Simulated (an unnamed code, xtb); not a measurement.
## C2H7GeNO: which of two isomers lies lower

Structure X: `CC(=O)[NH][GeH3]`, a singlet. Structure Y: `[CH3][GeH2][C](N)=O`, a singlet. Both are isolated molecules in the gas phase, relaxed with r2SCAN-D4/def2-SVP; the shapes shown needn't be the lowest conformers.

X (Å):

```yaml
atoms:
  - { symbol: C, position_ang: [-2.7158, -0.0222, -0.5781] }
  - { symbol: C, position_ang: [-1.2450, 0.1036, -0.9171] }
  - { symbol: Ge, position_ang: [1.4552, -0.0085, -0.3384] }
  - { symbol: N, position_ang: [-0.3574, -0.1362, 0.0952] }
  - { symbol: O, position_ang: [-0.8397, 0.3882, -2.0368] }
  - { symbol: H, position_ang: [-3.3104, 0.3552, -1.4185] }
  - { symbol: H, position_ang: [-2.9727, -1.0801, -0.4063] }
  - { symbol: H, position_ang: [-2.9685, 0.5358, 0.3369] }
  - { symbol: H, position_ang: [-0.7033, -0.3702, 1.0209] }
  - { symbol: H, position_ang: [1.7770, 1.4152, -0.7938] }
  - { symbol: H, position_ang: [1.8044, -1.0473, -1.4047] }
  - { symbol: H, position_ang: [2.1575, -0.3304, 0.9908] }
```

Y (Å):

```yaml
atoms:
  - { symbol: C, position_ang: [-2.8211, -0.7487, 0.9308] }
  - { symbol: C, position_ang: [0.0080, 0.5518, 1.2340] }
  - { symbol: Ge, position_ang: [-1.3850, 0.0449, -0.1125] }
  - { symbol: N, position_ang: [1.3150, 0.3430, 0.9200] }
  - { symbol: O, position_ang: [-0.3557, 1.0391, 2.2917] }
  - { symbol: H, position_ang: [-2.5510, -1.7671, 1.2461] }
  - { symbol: H, position_ang: [-3.7645, -0.7870, 0.3681] }
  - { symbol: H, position_ang: [-2.9558, -0.1278, 1.8294] }
  - { symbol: H, position_ang: [-1.8478, 1.3411, -0.7990] }
  - { symbol: H, position_ang: [-0.8344, -0.9123, -1.1945] }
  - { symbol: H, position_ang: [1.5927, -0.0779, 0.0426] }
  - { symbol: H, position_ang: [2.0330, 0.6051, 1.5916] }
```

Quicker runs give these differences E(Y) − E(X): GFN2-xTB +27.0 kcal/mol; HF/STO-3G +15.2 kcal/mol (at GFN2-xTB geometries); r2SCAN-D4/def2-SVP//GFN2-xTB +6.3 kcal/mol.

Problem. Estimate E(Y) − E(X) at the level CCSD(T)/def2-SVP + ΔMP2/def2-TZVPP.

Solution. Calculated at CCSD(T)/def2-SVP + ΔMP2/def2-TZVPP: E(Y) − E(X) = +7.2 kcal/mol, so structure X lies lower.

The same difference at several levels:

| level | geometry | E(Y) − E(X) (kcal/mol) | departure from the last row (kcal/mol) | job, with rough time for the two |
| --- | --- | --- | --- | --- |
| GFN2-xTB | GFN2-xTB | +27.0 | +19.8 | optimisation |
| HF/STO-3G | GFN2-xTB | +15.2 | +8.0 | single point, 0.74 s |
| r2SCAN-D4/def2-SVP//GFN2-xTB | GFN2-xTB | +6.3 | −0.9 | single point, 4 s |
| r2SCAN-D4/def2-SVP | r2SCAN-D4/def2-SVP | +7.5 | +0.3 | optimisation, 64 s |
| HF/def2-SVP | r2SCAN-D4/def2-SVP | +13.3 | +6.1 | part of the CCSD(T) run |
| MP2/def2-SVP | r2SCAN-D4/def2-SVP | +10.7 | +3.5 | part of the CCSD(T) run |
| CCSD(T)/def2-SVP | r2SCAN-D4/def2-SVP | +11.3 | +4.1 | single point |
| CCSD(T)/def2-SVP + ΔMP2/def2-TZVPP | r2SCAN-D4/def2-SVP | +7.2 |  | single point, 73 s |

As drawn, Y has 2 C–Ge, 1 N–H in place of 1 C–C, 1 Ge–N, 1 Ge–H.

None of the levels shown reverses the order. The largest departure from CCSD(T)/def2-SVP + ΔMP2/def2-TZVPP is that of GFN2-xTB, 19.8 kcal/mol. The last row adds to CCSD(T) the change of the MP2 difference between the two basis sets, here −4.1 kcal/mol, a large step that makes the value less sure.

With thermal terms from frequencies at re-optimised GFN2-xTB minima (ideal gas, soft modes damped towards free rotors, one conformer each, 298.15 K, 1 atm): the zero-point term adds −0.2 kcal/mol; ΔH is +7.6 and ΔG +6.4 kcal/mol.

The correlated steps freeze 13 core orbitals; the filled d shell of Ge is correlated, in a basis made for valence electrons. Programs: unnamed code, xtb 6.7.1; the last row on 2 threads of Intel(R) Xeon(R) Processor @ 2.70GHz on a shared host.
